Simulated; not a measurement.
Reactions of CH7FSSi2 (`C[SiH](F)[SiH2]S`).

Computed with an electronic-structure code on PBE0-D4/def2-TZVP structures; ΔE is electronic, products minus reactants. CCSD(T)/CBS adds triple-zeta CCSD(T) − MP2 to the extrapolated MP2 energy (def2 sets, frozen cores). This one scheme is used for every species. Functionals use def2-TZVPP. Triplets are unrestricted, without spin–orbit coupling. def2 core potentials past Kr. For Sn outer-core shells are correlated without core-valence functions, which leaves a few kJ/mol of doubt a bond. Each species was taken in one conformer, which may not be the lowest.

```tsv
reaction	HF/CBS(def2) (kcal/mol)	B2PLYP (kcal/mol)	r2SCAN-D4 (kcal/mol)
`C[SiH](F)[SiH2]S` + HCl → `S[SiH2]Cl` + `C[SiH2]F`	-30.8	-27.2	-25.2
`C[SiH](F)[SiH2]S` + H–F → `C[SiH](F)[SiH2]F` + H₂S	-21.9	-17.2	-15.0
`C[SiH](F)[SiH2]S` + H₂ → `F[SiH2][SiH2]S` + CH₄	-10.1	-6.1	-3.9
`C[SiH](F)[SiH2]S` + CH₄ → `C[SiH2][SiH](C)F` + H₂S	14.9	15.2	15.9
`C[SiH](F)[SiH2]S` + H₂O → `O[SiH](F)[SiH2]S` + CH₄	-29.5	-28.3	-27.9
`C[SiH](F)[SiH2]S` → `[CH2]` (triplet) + `F[SiH2][SiH2]S`	79.4	113.3	111.2
`C[SiH](F)[SiH2]S` + `BCC(F)Cl` → `BC[SiH2]S` + `C[Si@H](F)[C@@H](F)Cl`	-6.6	-8.5	-8.2
`C[SiH](F)[SiH2]S` → `C[SiH](F)S` + `[SiH2]`	45.1	49.4	56.4
`C[SiH](F)[SiH2]S` + `CC[O][SnH3]` → `CCO[SiH](C)F` + `S[SiH2][SnH3]`	-35.4	-33.2	-32.7
`C[SiH](F)[SiH2]S` + `[SiH3]S` → `[SiH3]S[SiH2]S` + `C[SiH2]F`	-18.5	-18.1	-17.8
```

Question: Give the CCSD(T)/CBS values in the same order. (An estimate is asked.)

Answer: Computed: -25.7, -14.4, -4.3, 15.3, -26.3, 115.9, -8.3, 51.1, -32.8, -18.8 kcal/mol.

Largest T1 diagnostic: 0.014, for `[SiH2]`.

Wall times of runs on species here (2 to 15 atoms): PBE0-D4/def2-TZVPP single point (24 runs), 0.05 to 4.7 s each on 2 to 4 threads, plus one NVIDIA H100 GPU for one of the runs; PBE0-D4/def2-TZVP vibrational analysis (18 runs), 0.15 s to 3.4 min each on 2 to 4 threads. They ran on various AMD EPYC, Arm Neoverse and Intel Xeon processors (where recorded). Some hosts and some GPUs were shared, so the times are rough. The program was a development build.
